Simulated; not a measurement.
Species: CH$_{8}$ClNSi$_{2}$, charge 0, multiplicity 1. 
Coordinates optimised at B3LYP-D3(BJ)/def2-TZVP:
```xyz
13

Si     0.6194     0.4621    -0.5705
C      1.5142    -1.1142    -0.9724
Cl     1.2633     1.0615     1.3231
N     -1.0862     0.2670    -0.6236
Si    -2.0752    -0.9955     0.0393
H      0.9671     1.5715    -1.4799
H      1.2335    -1.4690    -1.9662
H      2.5924    -0.9485    -0.9526
H      1.2811    -1.8954    -0.2481
H     -1.5857     1.1041    -0.8959
H     -2.8239    -0.5511     1.2391
H     -1.1775    -2.1096     0.4098
H     -3.0628    -1.4643    -0.9619
```
Charge 0, spin multiplicity 1.

Basis-set convergence of Hartree-Fock and CCSD(T) correlation energies (hartree) with the program. Cores are frozen in the correlated levels unless marked. No spin-orbit coupling. No relativistic terms.

```tsv
basis	functions	E(HF)	E(corr, CCSD(T))
aug-cc-pV(D+d)Z	214	-1134.49273	-0.78717
aug-cc-pV(T+d)Z	441	?	?
```

Problem. What belongs in the gaps?

Solution. 
- aug-cc-pV(T+d)Z, E(HF): -1134.56368
- aug-cc-pV(T+d)Z, E(corr, CCSD(T)): -0.94546
